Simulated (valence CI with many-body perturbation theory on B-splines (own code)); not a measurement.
Results of a calculation; reference values are marked as such.
Level structure of Mt CIII

Method: valence CI with perturbative core correlation (CI+MBPT): five valence electrons over a frozen Dirac-Fock core [He], radial functions for each j: 9 s, 9 p, 8 d, 6 f, 3 g, 1 h, with the one-electron correlation potential Σ1 (screened to all orders), the two-electron term Σ2, the three-electron term Σ3, Breit, model QED; selected single and double excitations, second order for the rest (own B-spline code, finite nucleus).

No measured spectrum was set against this ion. As an estimate, large intervals hold to a few tenths of a per cent, small ones and those within an open d or f shell to about a per cent. Among the levels kept, up to 1600 cm⁻¹ of a level comes from second order outside the variational space, and about a tenth of that is noise between levels of different J, which matters for small intervals.

Levels 1 to 45 of 81, with energies above the lowest level, (2s^2 2p1/2^2 2p3/2) J=3/2. "Leading %" is the weight of the configuration and term that name the level; weights of strongly mixed levels are sums over their largest components and can fall short. In the jj column 3d3/2^4 stands for four electrons in 3d with j = 3/2.

```tsv
No.	Configuration	Term	J	E (eV)	Leading %	g	Second component	Leading jj
1	2s²2p³	²P°	3/2	0	50	1.256	28 % 2s²2p³ ²D°	2s^2 2p1/2^2 2p3/2 (100 %)
2	2s²2p³	⁴S°	3/2	9554	56	1.396	44 % 2s²2p³ ²D°	2s^2 2p1/2 2p3/2^2 (100 %)
3	2s²2p³	²D°	5/2	9567	100	1.109		2s^2 2p1/2 2p3/2^2 (100 %)
4	2s²2p³	²P°	1/2	9676	100	0.534		2s^2 2p1/2 2p3/2^2 (100 %)
5	2s2p⁴	⁴P	5/2	10178	68	1.381	32 % 2s2p⁴ ²D	2s 2p1/2^2 2p3/2^2 (100 %)
6	2s2p⁴	²S	1/2	10372	66	1.886	23 % 2s2p⁴ ⁴P	2s 2p1/2^2 2p3/2^2 (100 %)
7	2s2p⁴	²P	3/2	10375	55	1.128	34 % 2s2p⁴ ²D	2s 2p1/2^2 2p3/2^2 (100 %)
8	2s²2p²3s	⁴P	1/2	18205	45	1.953	33 % 2s²2p²3s ²S	2s^2 2p1/2^2 3s (100 %)
9	2s²2p²3p	²P°	1/2	18395	48	0.612	37 % 2s²2p²3p ⁴D°	2s^2 2p1/2^2 3p1/2 (100 %)
10	2s²2p³	²P°	3/2	19292	50	1.249	28 % 2s²2p³ ²D°	2s^2 2p3/2^3 (99 %)
11	2s2p⁴	⁴P	3/2	19810	88	1.558	8 % 2s2p⁴ ²D	2s 2p1/2 2p3/2^3 (100 %)
12	2s2p⁴	²D	5/2	19847	68	1.231	32 % 2s2p⁴ ⁴P	2s 2p1/2 2p3/2^3 (100 %)
13	2s2p⁴	²D	3/2	19990	58	0.934	41 % 2s2p⁴ ²P	2s 2p1/2 2p3/2^3 (100 %)
14	2s2p⁴	²P	1/2	19993	66	1.292	34 % 2s2p⁴ ⁴P	2s 2p1/2 2p3/2^3 (100 %)
15	2p⁵	²P°	3/2	20684	99	1.253		2p1/2^2 2p3/2^3 (99 %)
16	2s²2p²3p	²P°	3/2	21225	37	1.299	19 % 2s²2p²3p ⁴D°	2s^2 2p1/2^2 3p3/2 (100 %)
17	2s²2p²3d	²D	3/2	21365	44	0.763	31 % 2s²2p²3d ⁴F	2s^2 2p1/2^2 3d3/2 (100 %)
18	2s²2p²3d	²D	5/2	21951	38	1.168	17 % 2s²2p²3d ⁴D	2s^2 2p1/2^2 3d5/2 (100 %)
19	2s²2p²4s	⁴P	1/2	27518	45	1.975	33 % 2s²2p²4s ²S	2s^2 2p1/2^2 4s (100 %)
20	2s²2p²4p	²P°	1/2	27590	48	0.637	37 % 2s²2p²4p ⁴D°	2s^2 2p1/2^2 4p1/2 (100 %)
21	2s²2p²3s	⁴P	3/2	27812	88	1.614	9 % 2s²2p²3s ²P	2s^2 2p1/2 2p3/2 3s (100 %)
22	2s²2p²3s	²D	5/2	27822	66	1.249	34 % 2s²2p²3s ⁴P	2s^2 2p1/2 2p3/2 3s (100 %)
23	2s²2p²3s	²P	1/2	27829	67	1.258	33 % 2s²2p²3s ⁴P	2s^2 2p1/2 2p3/2 3s (100 %)
24	2s²2p²3s	²D	3/2	27838	64	0.889	36 % 2s²2p²3s ²P	2s^2 2p1/2 2p3/2 3s (100 %)
25	2s²2p²3p	⁴P°	1/2	27992	50	1.701	28 % 2s²2p²3p ⁴D°	2s^2 2p1/2 2p3/2 3p1/2 (100 %)
26	2s²2p²3p	⁴D°	3/2	27995	52	1.073	24 % 2s²2p²3p ²D°	2s^2 2p1/2 2p3/2 3p1/2 (100 %)
27	2s²2p²3p	²F°	5/2	28000	51	0.983	30 % 2s²2p²3p ²D°	2s^2 2p1/2 2p3/2 3p1/2 (100 %)
28	2s²2p²3p	²P°	3/2	28109	43	1.252	22 % 2s²2p²3p ²D°	2s^2 2p1/2 2p3/2 3p1/2 (99 %)
29	2s2p³3s	⁴P°	5/2	28371	50	1.522	23 % 2s2p³3s ⁶S°	2s 2p1/2^2 2p3/2 3s (100 %)
30	2s2p³3s	²P°	3/2	28428	35	1.352	21 % 2s2p³3s ⁴S°	2s 2p1/2^2 2p3/2 3s (99 %)
31	2s2p³3s	²P°	1/2	28546	44	0.804	28 % 2s2p³3s ⁴D°	2s 2p1/2^2 2p3/2 3s (100 %)
32	2s2p³3s	²P°	3/2	28571	41	1.333	20 % 2s2p³3s ⁴S°	2s 2p1/2^2 2p3/2 3s (99 %)
33	2s2p³3p	²D	5/2	28571	28	1.255	19 % 2s2p³3p ⁴D	2s 2p1/2^2 2p3/2 3p1/2 (100 %)
34	2s2p³3p	⁴P	3/2	28578	30	1.577	18 % 2s2p³3p ⁶P	2s 2p1/2^2 2p3/2 3p1/2 (100 %)
35	2s2p³3p	²D	3/2	28732	36	0.928	20 % 2s2p³3p ⁴F	2s 2p1/2^2 2p3/2 3p1/2 (99 %)
36	2s2p³3p	²P	1/2	28732	37	1.248	19 % 2s2p³3p ⁴P	2s 2p1/2^2 2p3/2 3p1/2 (100 %)
37	2s²2p²4p	²P°	3/2	28759	36	1.314	19 % 2s²2p²4p ⁴D°	2s^2 2p1/2^2 4p3/2 (99 %)
38	2s²2p²4d	²D	3/2	28812	44	0.781	31 % 2s²2p²4d ⁴F	2s^2 2p1/2^2 4d3/2 (99 %)
39	2s²2p²4d	²D	5/2	29062	38	1.182	17 % 2s²2p²4d ⁴D	2s^2 2p1/2^2 4d5/2 (100 %)
40	2s²2p²4f	²F°	5/2	29082	43	0.838	29 % 2s²2p²4f ⁴G°	2s^2 2p1/2^2 4f5/2 (100 %)
41	2s²2p²4f	²F°	7/2	29194	38	1.125	17 % 2s²2p²4f ²G°	2s^2 2p1/2^2 4f7/2 (100 %)
42	2s2p⁴	⁴P	1/2	29646	43	1.858	34 % 2s2p⁴ ²S	2s 2p3/2^4 (100 %)
43	2p⁵	²P°	1/2	30324	100	0.534		2p1/2 2p3/2^4 (100 %)
44	2s²2p²3p	⁴D°	5/2	30815	50	1.380	36 % 2s²2p²3p ⁴P°	2s^2 2p1/2 2p3/2 3p3/2 (100 %)
45	2s²2p²3p	²P°	1/2	30819	38	1.533	29 % 2s²2p²3p ⁴P°	2s^2 2p1/2 2p3/2 3p3/2 (100 %)
```

The ionisation energy to 2s²2p² ³P0 of the next ion comes out as 38299 eV (NIST: 38300 ± 500 eV (theoretical)). All 81 levels together are meant to be complete up to 32054 eV.

Run time: the run behind this needed 2.8 min (wall time) on one thread of Arm Neoverse V1. The host was shared, so the time is rough.
